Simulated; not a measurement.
All-electron calculation, non-relativistic Kohn-Sham, LDA (Slater exchange, Perdew-Wang correlation), spin-unpolarised, spherical densities, point nucleus. Program: a radial shooting solver on a logarithmic mesh with Libxc functionals. Response by self-consistent Sternheimer equations with the Hartree and adiabatic LDA kernel. For heavy and open-shell atoms this level of theory can miss by tens of per cent. Rank Pb, Pr3+, Ag+, Cf+ (NIST ground configurations) by static dipole polarisability, largest first.

Answer. Cf+ 103.1, Pb 70.97, Ag+ 10.13, Pr3+ 7.327 bohr^3.

Cost: 4 timed runs behind this took 0.48 to 3.8 s of wall time each, on one thread (processor not recorded).
